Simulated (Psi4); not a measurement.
F$_{2}$Zn, charge +2, singlet, at a GFN2-xTB geometry of the parent state (such geometries of metal compounds can be far from the true shape) (a state made from the parent by changing its charge); HF/STO-3G in Psi4 1.11.

Psi4 was given this input:
```
memory 2 GB

molecule mol {
2 1
Zn    0.111785    0.219616    0.226068
F    -0.393948    0.700930   -1.310611
F     0.021333   -1.432982    0.557052
}

set {
  basis sto-3g
  reference rhf
}

energy('scf')
print_variables()
```

**Question.** Write the output that Psi4 gives for this input, abridged.

**Answer.** 
```
   => Loading Basis Set <=

    Name: STO-3G
    Role: ORBITAL
    Keyword: BASIS

         ---------------------------------------------------------
                                   SCF
               by Justin Turney, Rob Parrish, Andy Simmonett
                          and Daniel G. A. Smith
                              RHF Reference
         ---------------------------------------------------------

  ==> Geometry <==

    Molecular point group: cs
    Full point group: Cs

    Geometry (in Angstrom), charge = 2, multiplicity = 1:

       Center              X                  Y                   Z               Mass
    ------------   -----------------  -----------------  -----------------  -----------------
         ZN          -0.249318155783     0.219906274076     0.000000000000    63.929142010000
         F            1.367397852497     0.704716269330     0.000000000000    18.998403162730
         F           -0.528448618175    -1.444695271979     0.000000000000    18.998403162730

  Running in cs symmetry.

  Rotational constants: A =      0.88946  B =      0.21604  C =      0.17382 [cm^-1]
  Rotational constants: A =  26665.29631  B =   6476.86166  C =   5211.11013 [MHz]
  Nuclear repulsion =  184.257947025040579

  Charge       = 2
  Multiplicity = 1
  Electrons    = 46
  Nalpha       = 23
  Nbeta        = 23

  ==> Algorithm <==

  SCF Algorithm Type is DF.
  DIIS enabled.
  MOM disabled.
  Fractional occupation disabled.
  Guess Type is SAD.
  Energy threshold   = 1.00e-06
  Density threshold  = 1.00e-06
  Integral threshold = 1.00e-12

  ==> Primary Basis <==

  Basis Set: STO-3G
    Blend: STO-3G
    Number of shells: 14
    Number of basis functions: 28
    Number of Cartesian functions: 29
    Spherical Harmonics?: true
    Max angular momentum: 2

   => Loading Basis Set <=

    Name: (STO-3G AUX)
    Role: JKFIT
    Keyword: DF_BASIS_SCF

  ==> Integral Setup <==

  SCF_SUBTYPE=INCORE selected. In-core MEM_DF algorithm will be used.
  Using in-core AOs.

  ==> MemDFJK: Density-Fitted J/K Matrices <==

    J tasked:                   Yes
    K tasked:                   Yes
    wK tasked:                   No
    Algorithm:                 Core
    Schwarz Cutoff:           1E-12
    Mask sparsity (%):       2.8061
    Fitting Condition:        1E-10

   => Auxiliary Basis Set <=

  Basis Set: (STO-3G AUX)
    Blend: DEF2-UNIVERSAL-JKFIT
    Number of shells: 108
    Number of basis functions: 418
    Number of Cartesian functions: 563
    Spherical Harmonics?: true
    Max angular momentum: 6

  Minimum eigenvalue in the overlap matrix is 4.1793914059E-01.
  Reciprocal condition number of the overlap matrix is 2.5334192016E-01.
    Using symmetric orthogonalization.

  ==> Pre-Iterations <==

  SCF Guess: Superposition of Atomic Densities via on-the-fly atomic UHF (no occupation information).

   -------------------------
    Irrep   Nso     Nmo
   -------------------------
     A'        21      21
     A"         7       7
   -------------------------
    Total      28      28
   -------------------------

  ==> Iterations <==

                           Total Energy        Delta E     RMS |[F,P]|

   @DF-RHF iter SAD: -1950.44497546439720   -1.95044e+03   0.00000e+00
   @DF-RHF iter   1: -1950.89607386250282   -4.51098e-01   5.13406e-02 DIIS/ADIIS
   @DF-RHF iter   2: -1931.81255674642534    1.90835e+01   2.08371e-01 ADIIS
   @DF-RHF iter   3: -1951.47040894715678   -1.96579e+01   5.44759e-02 DIIS/ADIIS
   @DF-RHF iter   4: -1952.30386906084709   -8.33460e-01   2.31820e-02 DIIS/ADIIS
   @DF-RHF iter   5: -1952.49254879971795   -1.88680e-01   5.07974e-03 DIIS/ADIIS
   @DF-RHF iter   6: -1952.50533306192824   -1.27843e-02   1.18949e-03 DIIS/ADIIS
   @DF-RHF iter   7: -1952.50750565460589   -2.17259e-03   6.30462e-04 DIIS/ADIIS
   @DF-RHF iter   8: -1952.50789986467657   -3.94210e-04   7.22543e-04 DIIS/ADIIS
   @DF-RHF iter   9: -1952.50802104820787   -1.21184e-04   4.90111e-04 DIIS/ADIIS
   @DF-RHF iter  10: -1952.50811087297484   -8.98248e-05   7.73424e-05 DIIS
   @DF-RHF iter  11: -1952.50811389243609   -3.01946e-06   1.31392e-05 DIIS
   @DF-RHF iter  12: -1952.50811399490885   -1.02473e-07   2.67399e-06 DIIS
   @DF-RHF iter  13: -1952.50811400328485   -8.37599e-09   7.90271e-07 DIIS
  Energy and wave function converged.

  ==> Post-Iterations <==

    Orbital Energies [Eh]
    ---------------------

    Doubly Occupied:

       1Ap  -351.332135     2Ap   -45.064115     1App  -40.437957
       3Ap   -40.435679     4Ap   -40.375774     5Ap   -26.648007
       6Ap   -26.647991     7Ap    -6.797567     2App   -5.035905
       8Ap    -5.034607     9Ap    -4.995304    10Ap    -2.116627
      11Ap    -2.106936    12Ap    -1.782900     3App   -1.669284
      13Ap    -1.661449    14Ap    -1.625274    15Ap    -1.190647
       4App   -1.125003    16Ap    -1.105841    17Ap    -1.098676
       5App   -1.093003    18Ap    -1.088746

    Virtual:

       6App   -0.638314    19Ap    -0.596068     7App   -0.456118
      20Ap    -0.224487    21Ap    -0.163408

    Final Occupation by Irrep:
             Ap   App
    DOCC [    18,    5 ]
    NA   [    18,    5 ]
    NB   [    18,    5 ]

  @DF-RHF Final Energy: -1952.50811400328485

   => Energetics <=

    Nuclear Repulsion Energy =            184.2579470250405791
    One-Electron Energy =               -3052.5937348776806175
    Two-Electron Energy =                 915.8276738493551647
    Total Energy =                      -1952.5081140032848452

Computation Completed

Properties will be evaluated at   0.000000,   0.000000,   0.000000 [a0]

Properties computed using the SCF density matrix

 Multipole Moments:

 ------------------------------------------------------------------------------------
     Multipole            Electronic (a.u.)      Nuclear  (a.u.)        Total (a.u.)
 ------------------------------------------------------------------------------------

 L = 1.  Multiply by 2.5417464519 to convert [e a0] to [Debye]
 Dipole X            :         -1.3597982            0.1341676           -1.2256306
 Dipole Y            :          1.1993933           -0.1183399            1.0810533
 Dipole Z            :          0.0000000            0.0000000            0.0000000
 Magnitude           :                                                    1.6342725

 ------------------------------------------------------------------------------------

  Variable Map:
  ----------------------------------------------------------------------------
  "CURRENT ENERGY"           =>   -1952.508114003285
  "CURRENT REFERENCE ENERGY" =>   -1952.508114003285
  "DD SOLVATION ENERGY"      =>       0.000000000000
  "HF KINETIC ENERGY"        =>    1940.112810966848
  "HF POTENTIAL ENERGY"      =>   -3892.620924970133
  "HF TOTAL ENERGY"          =>   -1952.508114003285
  "HF VIRIAL RATIO"          =>       2.006388959944
  "NUCLEAR REPULSION ENERGY" =>     184.257947025041
  "ONE-ELECTRON ENERGY"      =>   -3052.593734877681
  "PCM POLARIZATION ENERGY"  =>       0.000000000000
  "PE ENERGY"                =>       0.000000000000
  "SCF ITERATION ENERGY"     =>   -1952.508114003285
  "SCF ITERATIONS"           =>      13.000000000000
  "SCF TOTAL ENERGY"         =>   -1952.508114003285
  "TWO-ELECTRON ENERGY"      =>     915.827673849355

  Array Variable Map:
  ----------------------------------------------------------------------------
  "CURRENT DIPOLE"           =>      -1.225630597380 ... 0.000000000000 1 by 3
  "SCF DIPOLE"               =>      -1.225630597380 ... 0.000000000000 1 by 3
  "SCF TOTAL ENERGIES"       =>   -1950.444975464397 ... -1952.508114003285 1 by 14
```
